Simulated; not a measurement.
Values are calculated unless marked as measured or tabulated.
Kinetic energies: the exact non-interacting value of the Kohn-Sham orbitals and orbital-free approximations, as 100 (|E| - |E exact|)/|E exact|, negative where the magnitude is too small. Species: Ra+ [Rn] 7s1; Th4+ [Rn]; Bi4+ [Xe] 4f14 5d10 6s1; Ba46+ [Ne]. Code: a radial shooting solver on a logarithmic mesh with Libxc functionals. Model: non-relativistic Kohn-Sham, exchange-only B88, spin-polarised, spherical densities, point nucleus. Every spin shell is full or empty, so the densities are truly spherical. Functionals are evaluated on that one density, not self-consistently.

functional           Ra+     Th4+     Bi4+    Ba46+
exact (hartree)  23094.2  24357.4  20092.6  5796.06
Thomas-Fermi       -4.46    -4.43    -4.55    -5.97
von Weizsacker    -65.72   -65.97   -65.03   -44.41
TF + vW/9          -0.65    -0.65    -0.67    +0.20
LC94               +0.04    +0.04    +0.03    +0.84
APBEK              +0.06    +0.06    +0.05    +0.90
revAPBEK           +0.19    +0.19    +0.19    +1.21
Perdew 92          -0.65    -0.64    -0.66    +0.21
Thakkar            -0.79    -0.80    -0.78    +0.47
Pearson            -0.79    -0.79    -0.82    -0.72
LKT               +15.36   +15.24   +15.70   +28.62
PG1               +11.96   +11.86   +12.24   +23.43
DePristo-Kress     -0.19    -0.19    -0.19    +0.87

Time and hardware: 4 timed runs behind this needed 0.2 to 0.7 s of wall time each, on one thread (processor not recorded).
